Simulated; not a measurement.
`CC(=N)[SiH3]` + `[CH]1=[CH][GeH2]1` → `[SiH3][C]1=[CH][GeH2]1` + `CC=N`  (formal exchange of groups at the Si–C bond)

Isolated molecules relaxed with PBE0-D4/def2-TZVP; ΔE leaves out vibrations. CCSD(T)/CBS is the MP2 limit (def2-TZVPP, def2-QZVPP) plus CCSD(T) − MP2 in def2-TZVPP, frozen cores. Functionals use def2-TZVPP. For Ge outer-core shells are correlated without core-valence functions, which leaves a few kJ/mol of doubt a bond. Scalar relativity is left out up to krypton. Each species was taken in one conformer, which may not be the lowest.

| level | ΔE (kcal/mol) |
| --- | --- |
| r2SCAN | -8.7 |
| PBE0 | -8.7 |
| CCSD(T)/def2-TZVPP | -8.8 |
| HF/def2-QZVPP | -10.1 |

**Question.** What does CCSD(T)/CBS give? (An estimate is asked.)

**Answer.** Computed: -8.9 kcal/mol. The listed levels differ from it by 0.2, 0.2, 0.1, -1.2 kcal/mol.

Largest T1 diagnostic among the species: 0.013.

CCSD(T)/CBS has its own doubt, a few kJ/mol and more with outer-core shells, so smaller differences from it don't rank the levels.

Wall times of runs on species here (7 to 11 atoms): PBE0-D4/def2-TZVPP single point (4 runs), 1.1 to 3.8 s each on 2 to 4 threads; PBE0-D4/def2-TZVP vibrational analysis (3 runs), 29 s to 3.3 min each on 2 threads. They ran on Arm Neoverse V1 or Intel Xeon 6975P-C (where recorded). Some hosts were shared, and the program was a development build.
